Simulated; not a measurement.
`C[SiH](Cl)[SnH3]` + `C[N](C)[W]([OH])(=[S])=[S]` → `Cl[SiH2][SnH3]` + `C[O][W](=[S])(=[S])[N](C)C`  (redistribution)

Computed with an electronic-structure code on PBE0-D4/def2-TZVP structures; ΔE is electronic, products minus reactants. CCSD(T)/CBS is the MP2 limit (def2-TZVPP, def2-QZVPP) plus CCSD(T) − MP2 in def2-TZVPP, frozen cores. Functionals use def2-TZVPP. def2 core potentials past Kr. For Sn, W outer-core shells are correlated without core-valence functions, which leaves a few kJ/mol of doubt a bond. Each species was taken in one conformer, which may not be the lowest.

```tsv
level	ΔE (kcal/mol)
B97M-V	21.6
B2PLYP	20.5
```

Question: What does CCSD(T)/CBS give? (Best estimate.)

Answer: Computed: +22.3 kcal/mol. The listed levels differ from it by -0.7, -1.8 kcal/mol.

Largest T1 diagnostic among the species: 0.021, so the coupled-cluster value is less sure than usual.

At CCSD(T), def2-SVP lies −6.5 kcal/mol from the extrapolated value and def2-TZVPP −1.4 kcal/mol. In def2-TZVPP, CCSD(T) changes the Hartree–Fock value by +2.8 kcal/mol (the triples alone add −0.0 kcal/mol) and MP2 changes it by +4.1 kcal/mol.

CCSD(T)/CBS has its own doubt, a few kJ/mol and more with outer-core shells, so smaller differences from it don't rank the levels.

Wall-clock times of runs on species here: PBE0-D4/def2-TZVP vibrational analysis (3 runs), 2.3 to 3.2 min each. They ran on 2 to 4 threads of AMD EPYC 7R13 or Arm Neoverse V1, plus one NVIDIA H100 GPU for one of the runs. Shared hosts and GPUs; development build.
